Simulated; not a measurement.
Species: Md II. Configuration: [Rn] 5f13 7s1. Calculated with a radial shooting solver on a logarithmic mesh with Libxc functionals: scalar-relativistic Kohn-Sham, r2SCAN, spin-polarised, spherical densities, finite nucleus; open shells are filled with parallel spins first (spin-orbit coupling, left out, can overturn this in heavy ions); meta-GGA in the generalised Kohn-Sham scheme; Fermi nuclear charge, rms radius 5.89 fm (estimated from 0.836 A^(1/3) + 0.57 fm).

Unscreened Slater integrals over Kohn-Sham orbitals (eV). They are taken over the spin-up orbitals.

| integral | value |
|---|---|
| F0(7s,7s) | 7.0754 |
| F0(7s,5f) | 8.9686 |
| G3(7s,5f) | 0.45393 |
| F0(7s,6p) | 8.6778 |
| G1(7s,6p) | 0.89944 |
| F0(7s,6s) | 8.8828 |
| G0(7s,6s) | 0.31376 |
| F0(5f,5f) | 23.179 |
| F2(5f,5f) | 11.339 |
| F4(5f,5f) | 7.3677 |
| F6(5f,5f) | 5.3998 |
| F0(5f,6p) | 17.753 |
| F2(5f,6p) | 7.5457 |
| G2(5f,6p) | 4.8056 |
| G4(5f,6p) | 3.5346 |
| F0(5f,6s) | 21.009 |
| G3(5f,6s) | 6.3336 |
| F0(6p,6p) | 15.524 |
| F2(6p,6p) | 8.4309 |
| F0(6p,6s) | 17.204 |
| G1(6p,6s) | 10.351 |
| F0(6s,6s) | 19.846 |

Derived for the open shells (J is the average intra-shell exchange parameter used in DFT+U). 5f: F4/F2 = 0.650, F6/F2 = 0.476, J = (286 F2 + 195 F4 + 250 F6)/6435 = 0.9370 eV.

The calculation behind this took 0.35 s (wall time) on one thread (processor not recorded).
